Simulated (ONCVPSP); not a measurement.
# Rb: ONCV pseudisation with PBE, scalar-relativistic reference atom.

ONCVPSP 4.0.1 input, shortened (lines: element, Z, core and valence counts, functional; n l f; lmax; l rc ep ncon nbas qcut; lloc lpopt rc5 dvloc0; l nproj debl; icmod fcfact rcfact), PBE, scalar-relativistic:

```
  Rb 37.00    8    1        4      upf
    1    0    2.00
    2    0    2.00
    2    1    6.00
    3    0    2.00
    3    1    6.00
    3    2   10.00
    4    0    2.00
    4    1    6.00
    5    0    1.00
    2
    0    4.00    0.00    4    7    1.90
    1    4.35    0.14    3    6    1.80
    2    4.05    0.36    5    8    2.20
    4    5    3.90    6.00
    0    1    3.00
    1    2    3.90
    2    3    3.70
    3    3.50    1.30
```

All-electron outer shells of the reference configuration (PBE, scalar-relativistic, ld1.x):

| shell | level (eV) | outermost node (bohr) | outermost maximum (bohr) |
| --- | --- | --- | --- |
| 4p | -15.96 | 0.64 | 1.42 |
| 5s | -2.23 | 1.79 | 4.38 |

Q: Is a potential produced?

A: No. ONCVPSP 4.0.1 stopped with "ERROR pspot: first pseudo wave function has node, program will stop": the optimised pseudo-wave of the first projector has a node, so the radial equation cannot be inverted for a potential. It happened in the d channel.

Timing: the ONCVPSP run behind this lasted 2.3 s of wall time on one thread (processor not recorded).
